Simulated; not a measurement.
The same molecule with X = B, Al, In. PBE0-D4/def2-TZVP geometries, multiplicity 1. Each molecule was computed in one conformer, which needn't be the lowest.

Elements past krypton have def2 core potentials.

| X | molecule | mean X–H bond length / Å | mean X–N bond length / Å | HOMO energy (ωB97M-V/def2-TZVPP) / eV | LUMO energy (PBE/def2-TZVPP) / eV | size of the dipole moment (PBE/def2-TZVPP) / D |
| --- | --- | --- | --- | --- | --- | --- |
| B | `BN(C)CC` | 1.196 | 1.386 | -9.71 | -0.71 | 2.11 |
| Al | `CC[N](C)[AlH2]` | 1.583 | 1.778 | -8.75 | -1.47 | 1.39 |

(1) Give the row for X = In, `CC[N](C)[InH2]`. (An estimate is asked.)

Results:

(1) The calculation gave: 
```tsv
X	molecule	mean X–H bond length / Å	mean X–N bond length / Å	HOMO energy (ωB97M-V/def2-TZVPP) / eV	LUMO energy (PBE/def2-TZVPP) / eV	size of the dipole moment (PBE/def2-TZVPP) / D
In	`CC[N](C)[InH2]`	1.712	2.024	-8.20	-1.84	0.74
```

From B to In the mean X–H bond length rises at each step, by 0.516 Å in all; the mean X–N bond length rises at each step, by 0.638 Å in all; the HOMO energy (ωB97M-V/def2-TZVPP) rises at each step, by 1.51 eV in all; the LUMO energy (PBE/def2-TZVPP) falls at each step, by 1.13 eV in all. Bonds lengthen as the atom grows down the group. Dipoles are sizes alone, and their direction can turn along the series.

Positive LUMOs are unbound, so they and the gaps depend on the basis.

Wall-clock times of runs on species here (15 atoms): PBE0-D4/def2-TZVPP single point (3 runs), 2.8 to 10 s each; B97M-V/def2-TZVPP single point (3 runs), 7.5 to 23 s each; PBE0-D4/def2-TZVP relaxation (3 runs), 18 to 60 s each; PBE0-D4/def2-TZVP vibrational analysis (3 runs), 3 to 17 min each. They ran on 4 to 8 threads of Arm Neoverse V2 or Intel Xeon at 2.5 GHz (where recorded). Some hosts were shared, and the program was a development build.
